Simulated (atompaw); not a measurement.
Logarithmic derivatives: technetium, PAW (atompaw)

technetium, PAW, made with atompaw 4.2.0.5 (PBE, scalar-relativistic). Core [Ar] 3d10, reference 4s2 4p6 4d5.5 5s1.5 5p0. Waves: 4s (bound): rc 1.95 bohr; 5s (bound): rc 1.95 bohr; 4p (bound): rc 1.60 bohr; 5p (bound, empty): rc 1.95 bohr; 4d (bound): rc 1.95 bohr; 4d channel at -0.05 Ry: rc 1.95 bohr. Local part: bessel scheme, radius 1.30 bohr. Core correction: smooth core density matched at 1.75 bohr. Augmentation charge: besselshape compensation charge, radius 1.70 bohr; PAW radius 1.95 bohr; waves and projectors: custom polynom gramschmidtortho.

The phase is arctan(r·u′/u) with u = r·R(r), unwrapped; energies in Ry, scanned from -7 to 5 Ry. A pole is an energy at which the radial function vanishes at the test radius. The pseudo phase is shifted by a multiple of π to meet the all-electron one at the reference energy, and phase errors are pseudo minus all-electron; the curves can meet again beyond the range given. Levels narrower than the energy grid can be missing from the lists of poles.

Question: For each channel, where are the poles, and over which energies does the pseudopotential scatter like the atom?

Answer:

```csv
channel,radius (bohr),reference energy (Ry),"poles, all-electron","poles, pseudo",unbroken range about the reference energy with phases within 0.05 rad,phase error 1 Ry above the reference energy (rad)
s,1.96,-0.34,-4.95,-4.95,the whole range,-0.001
p,1.96,-0.09,-2.64,"-2.65, 0.81",below 0.6,-2.984
d,1.96,-0.41,1.06,1.06,the whole range,+0.000
```

Phases in the d channel:

| E (Ry) | all-electron | pseudo |
| --- | --- | --- |
| -7.00 | 1.370 | 1.370 |
| -6.76 | 1.366 | 1.366 |
| -6.52 | 1.361 | 1.361 |
| -6.28 | 1.357 | 1.357 |
| -6.04 | 1.352 | 1.352 |
| -5.80 | 1.347 | 1.347 |
| -5.56 | 1.341 | 1.341 |
| -5.32 | 1.335 | 1.335 |
| -5.08 | 1.328 | 1.328 |
| -4.84 | 1.321 | 1.321 |
| -4.60 | 1.312 | 1.312 |
| -4.36 | 1.303 | 1.304 |
| -4.12 | 1.293 | 1.293 |
| -3.88 | 1.282 | 1.282 |
| -3.64 | 1.269 | 1.269 |
| -3.40 | 1.254 | 1.254 |
| -3.16 | 1.237 | 1.237 |
| -2.92 | 1.216 | 1.216 |
| -2.68 | 1.192 | 1.192 |
| -2.44 | 1.161 | 1.161 |
| -2.20 | 1.121 | 1.121 |
| -1.96 | 1.069 | 1.069 |
| -1.72 | 0.997 | 0.997 |
| -1.48 | 0.890 | 0.890 |
| -1.24 | 0.720 | 0.720 |
| -1.00 | 0.430 | 0.430 |
| -0.76 | -0.045 | -0.045 |
| -0.52 | -0.590 | -0.590 |
| -0.28 | -0.977 | -0.977 |
| -0.04 | -1.204 | -1.204 |
| 0.20 | -1.341 | -1.341 |
| 0.44 | -1.432 | -1.432 |
| 0.68 | -1.497 | -1.497 |
| 0.92 | -1.546 | -1.546 |
| 1.16 | -1.586 | -1.586 |
| 1.40 | -1.619 | -1.619 |
| 1.64 | -1.648 | -1.648 |
| 1.88 | -1.674 | -1.674 |
| 2.12 | -1.699 | -1.699 |
| 2.36 | -1.723 | -1.722 |
| 2.60 | -1.746 | -1.746 |
| 2.84 | -1.771 | -1.770 |
| 3.08 | -1.796 | -1.795 |
| 3.32 | -1.824 | -1.822 |
| 3.56 | -1.854 | -1.851 |
| 3.80 | -1.888 | -1.884 |
| 4.04 | -1.927 | -1.922 |
| 4.28 | -1.974 | -1.967 |
| 4.52 | -2.031 | -2.021 |
| 4.76 | -2.103 | -2.088 |
| 5.00 | -2.196 | -2.173 |

Run time: the atompaw run behind this needed 3.4 s on one thread (processor not recorded).
